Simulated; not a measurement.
Results of a calculation; reference values are marked as such.
Species: Fr III. Configuration: [Hg] 6p5. Level of theory: scalar-relativistic Kohn-Sham, PBEsol, spin-polarised, spherical densities, point nucleus; open shells are filled with parallel spins first (spin-orbit coupling, left out, can overturn this in heavy ions) (a radial shooting solver on a logarithmic mesh with Libxc functionals).

Local quantities along the radius. ELF = 1/(1 + alpha^2) is the electron localisation function; alpha = (tau - tau_W)/tau_unif compares the Pauli kinetic energy density with that of the uniform gas (summed over spins); -r V(r) is the screened charge that the Kohn-Sham potential of spin up presents (atomic units); 4 pi r^2 rho is in e/bohr; r v_xc is r times the local exchange-correlation potential of spin up (hartree bohr). tau is taken from the large components.

r (bohr),ELF,alpha,-r V(r),4 pi r^2 rho,r v_xc
0.0006714,1.000,0.01912,86.65,9.564,-0.1141
0.0007754,1.000,0.01986,86.58,11.73,-0.1212
0.0009027,1.000,0.02080,86.50,14.50,-0.1303
0.001043,1.000,0.02188,86.42,17.66,-0.1404
0.001214,0.999,0.02327,86.31,21.67,-0.1527
0.001413,0.999,0.02499,86.19,26.44,-0.1669
0.001632,0.999,0.02699,86.06,31.77,-0.1822
0.0019,0.999,0.02963,85.89,38.30,-0.2001
0.002211,0.999,0.03298,85.70,45.83,-0.2200
0.002554,0.999,0.03703,85.50,53.86,-0.2406
0.002973,0.998,0.04257,85.25,63.22,-0.2641
0.003434,0.998,0.04949,84.97,72.78,-0.2879
0.003998,0.997,0.05930,84.64,83.30,-0.3144
0.004654,0.995,0.07287,84.27,93.82,-0.3419
0.005375,0.992,0.09092,83.85,103.3,-0.3684
0.006257,0.986,0.1184,83.36,112.0,-0.3962
0.007284,0.975,0.1593,82.80,118.7,-0.4229
0.008412,0.955,0.2179,82.19,122.5,-0.4463
0.009793,0.911,0.3129,81.47,123.6,-0.4683
0.01131,0.831,0.4507,80.70,121.7,-0.4858
0.01317,0.693,0.6656,79.78,117.5,-0.5008
0.01533,0.524,0.9528,78.74,112.6,-0.5134
0.0177,0.396,1.236,77.64,109.4,-0.5264
0.02061,0.336,1.407,76.35,109.9,-0.5482
0.0238,0.358,1.341,75.00,115.8,-0.5859
0.02771,0.456,1.092,73.43,128.0,-0.6466
0.03225,0.593,0.8293,71.69,144.0,-0.7191
0.03725,0.696,0.6609,69.87,158.5,-0.7859
0.04337,0.742,0.5890,67.76,167.4,-0.8438
0.05048,0.715,0.6316,65.46,165.7,-0.8816
0.0583,0.610,0.8000,63.10,155.1,-0.8967
0.06788,0.448,1.111,60.41,140.7,-0.8989
0.07839,0.354,1.351,57.68,132.6,-0.9122
0.09126,0.392,1.245,54.65,136.2,-0.9765
0.1062,0.544,0.9161,51.46,149.3,-1.084
0.1227,0.674,0.6957,48.30,159.2,-1.176
0.1428,0.706,0.6456,44.83,154.1,-1.226
0.1663,0.595,0.8243,41.27,131.6,-1.212
0.192,0.388,1.256,37.82,106.7,-1.160
0.2236,0.297,1.538,34.16,93.98,-1.154
0.2582,0.428,1.157,30.75,99.12,-1.273
0.3006,0.637,0.7545,27.20,109.8,-1.408
0.3499,0.718,0.6272,23.79,108.0,-1.485
0.4041,0.670,0.7022,20.80,89.83,-1.462
0.4704,0.497,1.007,17.93,63.76,-1.355
0.5433,0.334,1.411,15.48,44.95,-1.246
0.6325,0.356,1.343,13.21,35.71,-1.231
0.7363,0.549,0.9061,11.20,32.29,-1.289
0.8504,0.660,0.7185,9.495,28.47,-1.313
0.99,0.618,0.7857,7.923,22.12,-1.272
1.152,0.476,1.049,6.596,15.48,-1.183
1.331,0.371,1.302,5.573,10.85,-1.107
1.549,0.399,1.228,4.742,7.952,-1.081
1.789,0.544,0.9155,4.146,6.214,-1.084
2.083,0.687,0.6751,3.660,4.603,-1.063
2.425,0.724,0.6171,3.285,3.011,-0.9912
2.801,0.658,0.7214,2.990,1.712,-0.8597
3.261,0.471,1.059,2.707,0.7692,-0.6611
3.796,0.221,1.876,2.518,0.2748,-0.5053
4.384,0.065,3.799,2.434,0.08202,-0.4304
5.103,0.011,9.698,2.324,0.01714,-0.3230
5.894,0.001,29.18,2.199,0.002823,-0.1990
6.861,0.000,120.9,2.099,0.0002853,-0.09897

On this mesh the ELF has minima near r = 0.021, 0.078, 0.22, 0.54, 1.3 bohr, which separate the shells, and maxima near 0.043 (0.74), 0.14 (0.71), 0.35 (0.72), 0.85 (0.66), 2.4 (0.72).

Cost: the calculation behind this needed 0.42 s (wall time) on one thread (processor not recorded).
